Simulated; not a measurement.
Consider the ligand exchange at the In–S bond: `C[CH2][In]([F])[SH]` + H–F → `C[CH2][In]([F])[F]` + H₂S.

Calculated with an electronic-structure code (gas phase, PBE0-D4/def2-TZVP geometries, no zero-point term in ΔE). CCSD(T)/CBS is the MP2 limit (def2-TZVPP, def2-QZVPP) plus CCSD(T) − MP2 in def2-TZVPP, frozen cores. This one scheme is used for every species. DFT in def2-TZVPP. Elements past krypton have def2 core potentials. For In outer-core shells are correlated without core-valence functions, which leaves a few kJ/mol of doubt a bond. Each species was taken in one conformer, which may not be the lowest.

`C[CH2][In]([F])[SH]`:

Z-matrix (Å, degrees):
```
C
C 1 1.520
H 1 1.093 2 112.1
H 1 1.094 2 110.8 3 -119.6
H 1 1.093 2 112.1 3 120.8
In 2 2.146 1 114.7 3 -60.4
H 2 1.093 1 111.8 3 59.9
H 2 1.093 1 111.8 3 179.4
S 6 2.375 2 134.0 1 -0.1
F 6 1.960 2 117.7 1 179.8
H 9 1.344 6 93.1 2 -0.0
```

H–F:

Cartesian coordinates in Å:
```
F -0.113 0.257 0.365
H 0.113 -0.257 -0.365
```

`C[CH2][In]([F])[F]`:

```xyz
10

C    -0.767    0.735   -0.926
C     0.389    0.648    0.058
In    0.593   -1.262    0.996
F    -0.549   -2.803    0.654
F     1.897   -1.828    2.323
H    -0.666    0.020   -1.744
H    -0.811    1.735   -1.367
H    -1.729    0.546   -0.447
H     0.291    1.366    0.874
H     1.352    0.843   -0.421
```

H₂S:

Cartesian coordinates in Å:
```
S 0.611 -0.013 -0.101
H -0.192 0.765 0.640
H -0.419 -0.752 -0.539
```

```csv
level,ΔE (kcal/mol)
LDA (SPW92),8.4
CCSD/def2-TZVPP,7.4
```

What does CCSD(T)/CBS give? (An estimate is asked.)

The program gave: +7.7 kcal/mol. The listed levels differ from it by 0.7, -0.3 kcal/mol.

What do rigid-rotor, harmonic-oscillator terms from PBE0-D4/def2-TZVP frequencies (298.15 K, 1 bar) make of the CCSD(T)/CBS value? (Estimate.)

The program gave: ΔZPE = -1.0 kcal/mol, ΔH = +6.4 kcal/mol, ΔS = 14 J/(mol·K), ΔG = +5.4 kcal/mol. Modes under 50 cm⁻¹ make the entropy rough.

Largest T1 diagnostic among the species: 0.015.

From r2SCAN to r2SCAN0 (25 % exact exchange), in def2-TZVPP and without D4, ΔE moves by +1.8 kcal/mol. In def2-TZVPP, CCSD(T) changes the Hartree–Fock value by +3.0 kcal/mol (the triples alone add +0.4 kcal/mol) and MP2 changes it by +4.5 kcal/mol. At CCSD(T), def2-SVP lies −3.3 kcal/mol from the extrapolated value and def2-TZVPP +0.1 kcal/mol.

CCSD(T)/CBS has its own doubt, a few kJ/mol and more with outer-core shells, so smaller differences from it don't rank the levels.

Wall times of runs on species here (2 to 11 atoms): PBE0-D4/def2-TZVPP single point (4 runs), 0.15 to 7 s each on 2 to 4 threads; CCSD(T)/def2-QZVPP single point (2 runs), 0.75 to 8 s each on 2 threads; CCSD(T)/def2-SVP single point (4 runs), 0.15 to 18 s each on 2 to 4 threads; MP2/def2-QZVPP single point (2 runs), 21 to 47 s each on 4 threads; PBE0-D4/def2-TZVP vibrational analysis (4 runs), 1.2 s to 6.2 min each on 2 to 4 threads; CCSD(T)/def2-TZVPP single point (4 runs), 0.25 s to 9.9 min each on 2 to 4 threads. The processor was Arm Neoverse V1 (where recorded). Some hosts were shared, and the program was a development build.
